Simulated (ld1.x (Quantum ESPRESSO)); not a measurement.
Mo (Z = 42) PAW: all-electron and pseudo phase curves

ld1.x (Quantum ESPRESSO) 7.5 input, shortened:

```
&input
   title='Mo', zed=42., rel=2, dft='PZ', iswitch=3,
   config='[Kr] 4d5 5s1 5p0', rel_dist='average'
 /
 &inputp
   pseudotype=3, lpaw=.true., tm=.true., lloc=-1, rcloc=2.05,
   nlcc=.true., new_core_ps=.true., rcore=1.75,
   which_augfun='PSQ', rmatch_augfun_nc=.true.
 /
6
4S  1  0   2.00   0.00  1.65  2.30  0.0
5S  2  0   1.00   0.00  1.65  2.30  0.0
4P  2  1   6.00   0.00  1.75  2.25  0.0
5P  3  1   0.00   0.00  1.75  2.25  0.0
4D  3  2   5.00   0.00  1.80  2.30  0.0
4D  3  2   0.00   0.80  1.80  2.30  0.0
 &test
   configts(1)='4s2 4p6 4d5 5s1 5p0'
 /
```

Open shells are filled in proportion to 2j + 1 (rel_dist='average').

The phase is arctan(r·u′/u) with u = r·R(r), unwrapped; energies in Ry, scanned from -7 to 5 Ry. A pole is an energy at which the radial function vanishes at the test radius. The pseudo phase is shifted by a multiple of π to meet the all-electron one at the reference energy, and phase errors are pseudo minus all-electron; the curves can meet again beyond the range given. Levels narrower than the energy grid can be missing from the lists of poles.

```tsv
channel	radius (bohr)	reference energy (Ry)	poles, all-electron	poles, pseudo	unbroken range about the reference energy with phases within 0.05 rad	phase error 1 Ry above the reference energy (rad)
s	2.51	-0.32	-4.67, 3.29	-4.67, 3.47	the whole range	+0.005
p1/2	2.51	-0.09	-2.83, 4.49	-2.84, 1.82	-3.1 to 0.4	-0.460
p3/2	2.51	-0.08	-2.63, 4.68	-2.63, 1.65	-2.9 to 0.4	-0.655
d3/2	2.51	-0.30	0.34	0.34	below 3.0	-0.000
d5/2	2.51	-0.28	0.37	0.37	below 3.2	-0.000
```

The ghost test of this file was not conclusive.

Phases in the p3/2 channel:

```json
{"E (Ry)": "-7.00", "all-electron": "1.408", "pseudo": "1.377"}
{"E (Ry)": "-6.74", "all-electron": "1.404", "pseudo": "1.374"}
{"E (Ry)": "-6.48", "all-electron": "1.400", "pseudo": "1.371"}
{"E (Ry)": "-6.22", "all-electron": "1.396", "pseudo": "1.367"}
{"E (Ry)": "-5.96", "all-electron": "1.391", "pseudo": "1.362"}
{"E (Ry)": "-5.70", "all-electron": "1.385", "pseudo": "1.357"}
{"E (Ry)": "-5.44", "all-electron": "1.379", "pseudo": "1.351"}
{"E (Ry)": "-5.18", "all-electron": "1.372", "pseudo": "1.344"}
{"E (Ry)": "-4.92", "all-electron": "1.364", "pseudo": "1.336"}
{"E (Ry)": "-4.66", "all-electron": "1.355", "pseudo": "1.326"}
{"E (Ry)": "-4.40", "all-electron": "1.344", "pseudo": "1.315"}
{"E (Ry)": "-4.14", "all-electron": "1.329", "pseudo": "1.299"}
{"E (Ry)": "-3.88", "all-electron": "1.310", "pseudo": "1.279"}
{"E (Ry)": "-3.62", "all-electron": "1.280", "pseudo": "1.247"}
{"E (Ry)": "-3.36", "all-electron": "1.223", "pseudo": "1.185"}
{"E (Ry)": "-3.10", "all-electron": "1.047", "pseudo": "0.993"}
{"E (Ry)": "-2.84", "all-electron": "-0.942", "pseudo": "-0.954"}
{"E (Ry)": "-2.58", "all-electron": "-1.607", "pseudo": "-1.615"}
{"E (Ry)": "-2.32", "all-electron": "-1.708", "pseudo": "-1.721"}
{"E (Ry)": "-2.06", "all-electron": "-1.756", "pseudo": "-1.771"}
{"E (Ry)": "-1.80", "all-electron": "-1.789", "pseudo": "-1.805"}
{"E (Ry)": "-1.54", "all-electron": "-1.819", "pseudo": "-1.833"}
{"E (Ry)": "-1.28", "all-electron": "-1.848", "pseudo": "-1.861"}
{"E (Ry)": "-1.02", "all-electron": "-1.880", "pseudo": "-1.891"}
{"E (Ry)": "-0.76", "all-electron": "-1.917", "pseudo": "-1.925"}
{"E (Ry)": "-0.50", "all-electron": "-1.962", "pseudo": "-1.967"}
{"E (Ry)": "-0.24", "all-electron": "-2.021", "pseudo": "-2.022"}
{"E (Ry)": "0.02", "all-electron": "-2.100", "pseudo": "-2.100"}
{"E (Ry)": "0.28", "all-electron": "-2.214", "pseudo": "-2.229"}
{"E (Ry)": "0.54", "all-electron": "-2.389", "pseudo": "-2.481"}
{"E (Ry)": "0.80", "all-electron": "-2.671", "pseudo": "-3.077"}
{"E (Ry)": "1.06", "all-electron": "-3.095", "pseudo": "-3.976"}
{"E (Ry)": "1.32", "all-electron": "-3.575", "pseudo": "-4.455"}
{"E (Ry)": "1.58", "all-electron": "-3.941", "pseudo": "-4.672"}
{"E (Ry)": "1.84", "all-electron": "-4.173", "pseudo": "-4.799"}
{"E (Ry)": "2.10", "all-electron": "-4.319", "pseudo": "-4.892"}
{"E (Ry)": "2.36", "all-electron": "-4.416", "pseudo": "-4.973"}
{"E (Ry)": "2.62", "all-electron": "-4.485", "pseudo": "-5.052"}
{"E (Ry)": "2.88", "all-electron": "-4.537", "pseudo": "-5.139"}
{"E (Ry)": "3.14", "all-electron": "-4.577", "pseudo": "-5.240"}
{"E (Ry)": "3.40", "all-electron": "-4.609", "pseudo": "-5.367"}
{"E (Ry)": "3.66", "all-electron": "-4.636", "pseudo": "-5.532"}
{"E (Ry)": "3.92", "all-electron": "-4.659", "pseudo": "-5.750"}
{"E (Ry)": "4.18", "all-electron": "-4.679", "pseudo": "-6.026"}
{"E (Ry)": "4.44", "all-electron": "-4.697", "pseudo": "-6.338"}
{"E (Ry)": "4.70", "all-electron": "-4.713", "pseudo": "-6.636"}
{"E (Ry)": "4.96", "all-electron": "-4.729", "pseudo": "-6.880"}
```

The run behind this took 3.6 s (wall time) on one thread (processor not recorded).
